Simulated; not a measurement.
Reaction (formal exchange of groups at the Si–Al bond): `[CH3][Al]([F])[SiH2]F` + `CCO` → `CC[SiH2]F` + `[CH3][Al]([OH])[F]`

Computed with an electronic-structure code on PBE0-D4/def2-TZVP structures; ΔE is electronic, products minus reactants. CBS: MP2 limit from def2 TZ/QZ plus the TZ coupled-cluster correction, frozen cores. This one scheme is used for every species. DFT in def2-TZVPP. One conformer a species, not always the lowest.

`[CH3][Al]([F])[SiH2]F`:

```xyz
10

C     1.651   -1.024    0.364
Al   -0.010   -0.113    0.777
F    -0.516   -0.061    2.354
Si   -1.541    1.025   -0.787
F    -0.948    0.914   -2.285
H     2.484   -0.584    0.922
H     1.598   -2.078    0.654
H     1.894   -0.978   -0.700
H    -2.904    0.424   -0.810
H    -1.708    2.475   -0.488
```

`CCO`:

Cartesian coordinates in Å:
```
C 0.619 -0.501 -0.447
C -0.582 -0.023 0.340
O -0.376 1.237 0.946
H 0.442 -1.498 -0.858
H 1.505 -0.541 0.191
H 0.833 0.170 -1.285
H -0.794 -0.711 1.162
H -1.473 -0.005 -0.303
H -0.174 1.873 0.255
```

`CC[SiH2]F`:

Z-matrix (Å, degrees):
```
C
C 1 1.527
H 1 1.092 2 111.3
H 1 1.093 2 111.5 3 120.1
H 1 1.093 2 111.4 3 -119.8
Si 2 1.859 1 114.0 3 60.3
H 2 1.097 1 110.7 3 -178.9
H 2 1.096 1 110.7 3 -61.9
F 6 1.606 2 109.3 1 -59.8
H 6 1.486 2 111.3 1 58.2
H 6 1.486 2 111.7 1 -178.5
```

`[CH3][Al]([OH])[F]`:

Z-matrix (Å, degrees):
```
C
Al 1 1.930
H 1 1.094 2 110.7
H 1 1.093 2 110.7 3 -118.2
H 1 1.091 2 111.9 3 120.8
O 2 1.689 1 120.6 3 61.4
F 2 1.654 1 121.2 3 -118.5
H 6 0.956 2 123.8 1 -179.9
```

```csv
species,PBE energy (Eh)
`[CH3][Al]([F])[SiH2]F`,-772.44815
`CCO`,-154.90823
`CC[SiH2]F`,-469.54391
`[CH3][Al]([OH])[F]`,-457.89226
```

Problem. Work out ΔE.

Solution. ΔE = (-469.54391) + (-457.89226) − (-772.44815) − (-154.90823) = -0.07979 Eh = -209.5 kJ/mol. CCSD(T)/CBS gives -238.0 kJ/mol.

Largest T1 diagnostic among the species: 0.012.

The D4 term adds −3.6 kJ/mol with B3LYP and −1.8 kJ/mol with PBE0; it sums over pairs of atoms, weighted by their polarisabilities, and B3LYP, whose exchange is more repulsive, gets the larger term. In def2-TZVPP, CCSD(T) changes the Hartree–Fock value by −3.3 kJ/mol (the triples alone add +0.5 kJ/mol) and MP2 changes it by −20.8 kJ/mol.

B3LYP here is the variant with VWN-RPA as its local correlation; programs differ in this.

Wall-clock times of runs on species here (8 to 11 atoms): PBE0-D4/def2-TZVPP single point (4 runs), 1.8 to 3 s each on 2 to 4 threads; PBE0-D4/def2-TZVP relaxation (4 runs), 14 to 22 s each on 2 to 4 threads, plus one NVIDIA H100 GPU for one of the runs; CCSD(T)/def2-TZVPP single point (4 runs), 7.5 to 75 s each on 2 to 4 threads, plus one NVIDIA H100 GPU for one of the runs; PBE0-D4/def2-TZVP vibrational analysis (3 runs), 60 s to 1.7 min each on 2 threads, plus one NVIDIA H100 GPU for one of the runs. They ran on AMD EPYC 7R13 or Intel Xeon Platinum 8488C (where recorded). Some hosts and some GPUs were shared, and the program was a development build.
